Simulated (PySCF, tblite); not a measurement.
Isomers of C3H10OSSi2, one GFN2-xTB conformer each. Single-point energies are computed at PBE0/pcSseg-1 (PySCF, gas phase, no added dispersion term), electronic only.

```csv
SMILES,GFN2-xTB relative energy (kcal/mol)
[SiH3]S[SiH2]OC1CC1,0.0
C[Si@@H]1C[SiH2]OCS1,11.2
COC[Si@H]1CS[SiH2]1,68.9
C=C[Si@H](C)S[SiH2]O,17.7
[SiH3]S[C@@H]1CCO[SiH2]1,6.2
[SiH3]S[SiH2][C@@H]1CCO1,35.7
O=[SH]/C=C/C([SiH3])[SiH3],97.7
O=[SH]/C=C\C([SiH3])[SiH3],97.8
C=COC[SiH2]S[SiH3],41.1
[SiH3]C[Si@H]1COCS1,48.4
OC/C=C\[SiH2]S[SiH3],45.7
```

Conformers: `[SiH3:1][S:2][SiH2:3][O:4][CH:5]1[CH2:6][CH2:7]1` with Si1–S2–Si3–O4 171°, S2–Si3–O4–C5 48°, Si3–O4–C5–C6 98°; `[CH3:1][Si@@H:2]1[CH2:3][SiH2:4][O:5][CH2:6][S:7]1` with C1–Si2–C3–Si4 -167°, Si2–C3–Si4–O5 40°, C3–Si4–O5–C6 -52°, Si4–O5–C6–S7 69°; `[CH3:1][O:2][CH2:3][Si@H:4]1[CH2:5][S:6][SiH2:7]1` with C1–O2–C3–Si4 -178°, O2–C3–Si4–C5 -175°, C3–Si4–C5–S6 127°, Si4–C5–S6–Si7 -7°, C5–S6–Si7–Si4 6°, C3–Si4–Si7–S6 -119°; `[CH2:1]=[CH:2][Si@H:3]([CH3:4])[S:5][SiH2:6][OH:7]` with C1–C2–Si3–C4 122°, C2–Si3–S5–Si6 171°, Si3–S5–Si6–O7 169°, S5–Si6–O7–H -4°; `[SiH3:1][S:2][C@@H:3]1[CH2:4][CH2:5][O:6][SiH2:7]1` with Si1–S2–C3–C4 -162°, S2–C3–C4–C5 -83°, C3–C4–C5–O6 -40°, C4–C5–O6–Si7 26°, C5–O6–Si7–C3 -4°; `[SiH3:1][S:2][SiH2:3][C@@H:4]1[CH2:5][CH2:6][O:7]1` with Si1–S2–Si3–C4 -41°, S2–Si3–C4–C5 145°; `[O:1]=[SH:2]/[CH:3]=[CH:4]/[CH:5]([SiH3:6])[SiH3:7]` with O1–S2–C3–C4 -6°, C3–C4–C5–Si6 94°; `[O:1]=[SH:2]/[CH:3]=[CH:4]\[CH:5]([SiH3:6])[SiH3:7]` with O1–S2–C3–C4 171°, C3–C4–C5–Si6 111°; `[CH2:1]=[CH:2][O:3][CH2:4][SiH2:5][S:6][SiH3:7]` with C1–C2–O3–C4 0°, C2–O3–C4–Si5 179°, O3–C4–Si5–S6 59°, C4–Si5–S6–Si7 -41°; `[SiH3:1][CH2:2][Si@H:3]1[CH2:4][O:5][CH2:6][S:7]1` with Si1–C2–Si3–C4 -51°, C2–Si3–C4–O5 141°, Si3–C4–O5–C6 -50°, C4–O5–C6–S7 56°, O5–C6–S7–Si3 -31°; `[OH:1][CH2:2]/[CH:3]=[CH:4]\[SiH2:5][S:6][SiH3:7]` with H–O1–C2–C3 67°, O1–C2–C3–C4 -99°, C3–C4–Si5–S6 59°, C4–Si5–S6–Si7 175°.

Task: What does PBE0/pcSseg-1 give for the same structures?

Result: 
```tsv
SMILES	PBE0/pcSseg-1 E (Eh)	PBE0/pcSseg-1 (kcal/mol)	GFN2-xTB (kcal/mol)	point group
C[Si@@H]1C[SiH2]OCS1	-1172.14770	0.0	11.2	C1
C=C[Si@H](C)S[SiH2]O	-1172.14683	0.5	17.7	C1
[SiH3]S[C@@H]1CCO[SiH2]1	-1172.10270	28.2	6.2	C1
[SiH3]S[SiH2]OC1CC1	-1172.10071	29.5	0.0	C1
[SiH3]C[Si@H]1COCS1	-1172.08417	39.9	48.4	C1
OC/C=C\[SiH2]S[SiH3]	-1172.07662	44.6	45.7	C1
C=COC[SiH2]S[SiH3]	-1172.06762	50.2	41.1	C1
[SiH3]S[SiH2][C@@H]1CCO1	-1172.06285	53.2	35.7	C1
COC[Si@H]1CS[SiH2]1	-1172.05785	56.4	68.9	C1
O=[SH]/C=C/C([SiH3])[SiH3]	-1171.96262	116.1	97.7	C1
O=[SH]/C=C\C([SiH3])[SiH3]	-1171.95701	119.7	97.8	C1
```

GFN2-xTB puts [SiH3]S[SiH2]OC1CC1 lowest instead; measured from each level's own lowest isomer, the values differ by up to 29.5 kcal/mol ([SiH3]S[SiH2]OC1CC1: 0.0 against 29.5). As drawn, the lowest has an Si–O bond, which the highest lacks; the highest has an S–H bond, an S=O bond and a C=C bond outside aromatic rings, which the lowest lacks. Neighbours under 2.5 kcal/mol apart (C[Si@@H]1C[SiH2]OCS1 and C=C[Si@H](C)S[SiH2]O; [SiH3]S[C@@H]1CCO[SiH2]1 and [SiH3]S[SiH2]OC1CC1) can change places with a better method, another conformer or zero-point energy. O=[SH]/C=C/C([SiH3])[SiH3] and O=[SH]/C=C\C([SiH3])[SiH3] are stereoisomers, 3.6 kcal/mol apart in the conformers taken.

Task: Which frontier levels, dipoles and rotational constants go with these structures?

Result: 
```tsv
SMILES	HOMO (eV, PBE0/pcSseg-1)	LUMO (eV)	dipole (D)	A, B, C (MHz)
C[Si@@H]1C[SiH2]OCS1	-6.88	0.25	2.21	2161, 1270, 862.0
C=C[Si@H](C)S[SiH2]O	-7.24	-0.46	1.48	2759, 772.0, 635.7
[SiH3]S[C@@H]1CCO[SiH2]1	-6.69	0.02	1.79	2984, 921.6, 794.2
[SiH3]S[SiH2]OC1CC1	-7.29	0.01	1.08	4904, 581.7, 555.8
[SiH3]C[Si@H]1COCS1	-6.80	0.15	2.28	2203, 957.6, 921.1
OC/C=C\[SiH2]S[SiH3]	-7.45	-1.07	2.67	2499, 789.3, 643.1
C=COC[SiH2]S[SiH3]	-7.13	-0.05	2.47	2099, 975.4, 708.2
[SiH3]S[SiH2][C@@H]1CCO1	-6.96	0.00	4.02	2237, 1162, 824.2
COC[Si@H]1CS[SiH2]1	-6.62	-0.39	3.44	3435, 696.0, 621.1
O=[SH]/C=C/C([SiH3])[SiH3]	-6.82	-0.58	3.00	2299, 692.5, 579.6
O=[SH]/C=C\C([SiH3])[SiH3]	-6.77	-0.89	4.14	2263, 718.9, 614.7
```

Task: What happens when harmonic zero-point energies from GFN2-xTB frequencies are added?

Result: 
```csv
SMILES,ZPE (kcal/mol),electronic (kcal/mol),with ZPE (kcal/mol)
C[Si@@H]1C[SiH2]OCS1,76.8,0.0,1.7
C=C[Si@H](C)S[SiH2]O,74.5,0.5,0.0
[SiH3]S[C@@H]1CCO[SiH2]1,75.1,28.2,28.2
[SiH3]S[SiH2]OC1CC1,74.3,29.5,28.7
[SiH3]C[Si@H]1COCS1,75.1,39.9,39.9
OC/C=C\[SiH2]S[SiH3],73.1,44.6,42.6
C=COC[SiH2]S[SiH3],73.2,50.2,48.4
[SiH3]S[SiH2][C@@H]1CCO1,75.0,53.2,53.1
COC[Si@H]1CS[SiH2]1,75.9,56.4,57.2
O=[SH]/C=C/C([SiH3])[SiH3],68.3,116.1,109.3
O=[SH]/C=C\C([SiH3])[SiH3],68.2,119.7,112.8
```

The zero-point energies span 8.6 kcal/mol. C=C[Si@H](C)S[SiH2]O becomes the lowest.

Wall-clock times with 17 atoms in the input: PBE0/pcSseg-1 NMR shielding in PySCF (11 runs), 28 s to 1.7 min each. They ran on one thread of various Arm Neoverse and Intel Xeon processors. Each time covers all that its run computed. The hosts were shared, so the times are rough.
